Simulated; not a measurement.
Reactions of GaH₆NSi (`[NH2][GaH][SiH3]`).

Isolated molecules relaxed with PBE0-D4/def2-TZVP; ΔE leaves out vibrations. CBS: MP2 limit from def2 TZ/QZ plus the TZ coupled-cluster correction, frozen cores. This one scheme is used for every species, atoms too. DFT in def2-TZVPP. No spin–orbit coupling; open shells (•) take unrestricted orbitals. Spin–orbit coupling would lower the free atoms: a little for Si; clearly for Ga. def2 core potentials past Kr. Bonds to Br, Ga, Sn are less sure, by a few kJ/mol each and by 10 to 20 or more in all where they break to atoms, as the def2 sets lack core-valence functions. Scalar relativity is left out up to krypton. One conformer a species, not always the lowest.

| reaction | CCSD(T)/CBS(def2) (kJ/mol) |
| --- | --- |
| `[NH2][GaH][SiH3]` + H₂ → `[SiH3][GaH2]` + NH₃ | 44 |
| `[NH2][GaH][SiH3]` + `C1=NCO1` → `[SiH3]C1=NCO1` + `[NH2][GaH2]` | 27 |
| `[NH2][GaH][SiH3]` → `[NH2][GaH]`• + `[SiH3]`• | 321 |
| `[NH2][GaH][SiH3]` + NH₃ → `N[SiH3]` + `[NH2][GaH2]` | ? |
| `[NH2][GaH][SiH3]` → Ga• + 6 H• + N• + Si• | 2571 |
| `[NH2][GaH][SiH3]` + `[SiH3]S` → `[SiH3][S][GaH][SiH3]` + NH₃ | -58 |
| `[NH2][GaH][SiH3]` + HBr → `[NH2][GaH][Br]` + SiH₄ | ? |
| `[NH2][GaH][SiH3]` → `[NH2][GaH2]` + `[SiH2]` | 258 |
| `[NH2][GaH][SiH3]` + `[SiH3][S][SnH3]` → `[SiH3][S][GaH][SiH3]` + `[NH2][SnH3]` | ? |
| `[NH2][GaH][SiH3]` + H₂S → `[SiH3][GaH][SH]` + NH₃ | -51 |

Q: Fill in the missing values. (An estimate is asked.)

A: the program gave: `[NH2][GaH][SiH3]` + NH₃ → `N[SiH3]` + `[NH2][GaH2]`: -18.8 kJ/mol; `[NH2][GaH][SiH3]` + HBr → `[NH2][GaH][Br]` + SiH₄: -117.6 kJ/mol; `[NH2][GaH][SiH3]` + `[SiH3][S][SnH3]` → `[SiH3][S][GaH][SiH3]` + `[NH2][SnH3]`: +24.6 kJ/mol.

Largest T1 diagnostic: 0.016, for `[NH2][GaH]`•.

Wall-clock times of runs on species here (2 to 11 atoms): PBE0-D4/def2-TZVPP single point (20 runs), 0.05 to 4.8 s each; PBE0-D4/def2-TZVP vibrational analysis (19 runs), 0.15 s to 2.8 min each. They ran on 2 to 4 threads of various AMD EPYC, Arm Neoverse and Intel Xeon processors (where recorded). Some hosts were shared, so the times are rough. The program was a development build.
